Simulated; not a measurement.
Harmonic frequencies (cm⁻¹) at PBE0-D4/def2-TZVP from the program: 188, 248, 523, 695, 696, 757, 848, 900, 1027, 1186, 1383, 2183, 2649, 3467, 3857.

Each molecule was computed in one conformer, which needn't be the lowest.

Q: Which molecule is it?
A. `OC1=CB1`
B. `C#CBO`
C. `B1C=CO1`
D. `BC=C=O`

A: B.

Wall times of runs on species here: PBE0-D4/def2-TZVP vibrational analysis (4 runs), 34 to 63 s each. They ran on 2 threads of various Arm Neoverse and Intel Xeon processors. Shared hosts; development build.
